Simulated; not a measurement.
The numbers below are computed, except where a source is named.
All-electron atom: Fm44+ in [Kr] 4d10 4f10.

Level of theory: scalar-relativistic Kohn-Sham, SCAN, spin-polarised, spherical densities, finite nucleus; open shells are filled with parallel spins first (spin-orbit coupling, left out, can overturn this in heavy ions); meta-GGA in the generalised Kohn-Sham scheme; Fermi nuclear charge, rms radius 5.89 fm (estimated from 0.836 A^(1/3) + 0.57 fm) (a radial shooting solver on a logarithmic mesh with Libxc functionals).

Energy parts (hartree):
| part | energy |
|---|---|
| total | -33562.8701 |
| kinetic | 41233.5047 |
| electron-nucleus | -82700.3945 |
| Hartree | 8383.3575 |
| exchange-correlation | -479.3378 |

Orbitals (lengths in bohr, moments of r in powers of bohr; r(90%) holds 90 % of the orbital's charge):
orbital  occ.  eigenvalue (hartree)       <r^4>  r(90%)      <r>
1s up       1             -5310.070   1.240e-07  0.0224  0.01200
1s down     1             -5310.071   1.240e-07  0.0224  0.01200
2s up       1             -1079.994  0.00001620  0.0789  0.05028
2s down     1             -1079.977  0.00001619  0.0789  0.05028
2p up       3             -880.7414  0.00001622  0.0788  0.04808
2p down     3             -880.7245  0.00001621  0.0788  0.04808
3s up       1             -327.4207   0.0005620   0.191   0.1297
3s down     1             -327.2029   0.0005607   0.191   0.1296
3p up       3             -272.8455   0.0007160   0.203   0.1358
3p down     3             -272.5835   0.0007141   0.203   0.1357
3d up       5             -231.6182   0.0005574   0.192   0.1241
3d down     5             -231.3886   0.0005553   0.191   0.1240
4s up       1             -130.7538    0.009892   0.388   0.2728
4s down     1             -130.3220    0.009934   0.389   0.2731
4p up       3             -112.2756     0.01364   0.421   0.2939
4p down     3             -111.8786     0.01371   0.422   0.2943
4d up       5             -96.15024     0.01542   0.437   0.2986
4d down     5             -95.74909     0.01553   0.438   0.2992
4f up       7             -80.66897     0.01294   0.421   0.2803
4f down     3             -80.19690     0.01309   0.423   0.2809

The highest occupied level is 4f down at -2182.3 eV. For comparison, the ionisation energy in NIST's Atomic Spectra Database is 2120 eV (theoretical). In exact Kohn-Sham theory the highest level is minus the ionisation energy, but local and semilocal functionals leave it too shallow, through self-interaction and a potential that decays too fast; potentials with the right tail come closer. The electron density at the nucleus is 1.365e+07 e/bohr^3 (large components only).

Timing: the run behind this took 0.22 s of wall time on one thread (processor not recorded).
